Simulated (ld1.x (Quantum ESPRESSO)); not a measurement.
# Ti: excitation energies, all-electron against TM

ld1.x (Quantum ESPRESSO) 7.5 input, shortened:

```
&input
   title='Ti', zed=22., rel=1, dft='PZ', iswitch=3,
   config='[Ar] 3d2 4s1.5 4p0.5 4f-2'
 /
 &inputp
   pseudotype=2, tm=.true., lloc=-1, rcloc=1.20,
   nlcc=.true., rcore=0.94
 /
4
3S  1  0   2.00   0.00  1.10  1.10  0.0
3P  2  1   6.00   0.00  1.55  1.55  0.0
3D  3  2   2.00   0.00  2.15  2.15  0.0
4F  4  3  -2.00  -0.15  1.90  1.90  0.0
 &test
   configts(1)='3s2 3p6 3d2 4s1.5 4p0.5'
 /
```

Occupied shells without a wave of their own: 4p, 4s. They enter only through the test configuration that unscreens the potential, and ld1.x also counts them in the model core charge.

Energies are relative to the spin-unpolarised reference configuration 3s2 3p6 3d2 4s1.5 4p0.5; without spin polarisation the order of configurations can differ from experiment. Spin-polarised rows fill each open shell by Hund’s rule, majority spin first.

ld1.x takes every shell without a wave as core, so the model core holds the 4p, 4s electrons as well and exchange and correlation see them twice. This cancels in the reference configuration, but the file is broken for other ones, and its errors say nothing about a proper core correction.

| valence configuration | charge | ΔE all-electron (eV) | error AE − PS (meV) |
| --- | --- | --- | --- |
| 3s2 3p6 3d2 4s2 4p0 | 0 | -1.548 | +15 |
| 3s2 3p6 3d2 4s1 4p0 | +1 | 5.988 | -184 |
| 3s2 3p6 3d2 4s0 4p0 | +2 | 19.788 | -848 |
| 3s2 3p6 3d2 4s1.5 4p0 | +0.5 | 1.468 | -46 |
| 3s2 3p6 3d2 4s0 4p1 | +1 | 9.836 | -212 |
| 3s2 3p6 3d2 4s0 4p2 | 0 | 4.886 | -111 |
| 3s2 3p6 3d2 4s1 4p1 | 0 | 1.588 | -28 |
| 3s2 3p6 3d2 4s1.5 4p0.5 (spin-polarised) | 0 | -0.978 | -27 |
| 3s2 3p6 3d2 4s2 4p0 (spin-polarised) | 0 | -2.218 | +53 |

Levels in the configuration 3s2 3p6 3d2 4s1 4p1:

```csv
level,all-electron (eV),pseudo (eV)
3s,-63.602,-63.592
3p,-40.122,-40.111
3d,-5.697,-5.689
4s,-5.379,-5.429
4p,-2.161,-2.145
```

Cost: the calculation behind this took 4.2 s of wall time on one thread (processor not recorded).
